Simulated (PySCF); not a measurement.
The aim was a calculation of ClF (SMILES FCl), singlet, geometry from GFN2-xTB with HF/cc-pVDZ (PySCF).

Here is a job for PySCF.
```python
from pyscf import gto, scf

mol = gto.M(
    atom='''
F    -0.00000000   -0.00000000   -1.09952052
Cl    0.00000000    0.00000000    0.58209910
''',
    basis='cc-pvdz',
    verbose=4,
    charge=1,
)

mf = scf.RHF(mol)
mf.kernel()
```

What the program printed (banner, timings and long lists left out):

```
Traceback (most recent call last):
  File "input.py", line 3, in <module>
  File "site-packages/pyscf/gto/mole.py", line 119, in M
  File "site-packages/pyscf/gto/mole.py", line 2604, in build
  File "site-packages/pyscf/gto/mole.py", line 2392, in nelec
RuntimeError: Electron number 25 and spin 0 are not consistent
Note mol.spin = 2S = Nalpha - Nbeta, not 2S+1
```

Q: Why isn't this the intended calculation, and what should change?

A: The charge was typed as 1. The program stops before any SCF cycle: `RuntimeError: Electron number 25 and spin 0 are not consistent`. Mend: charge=0.
```diff
     basis='cc-pvdz',
-    charge=1,
 )
```
The mended run converges to -558.84253 Eh.
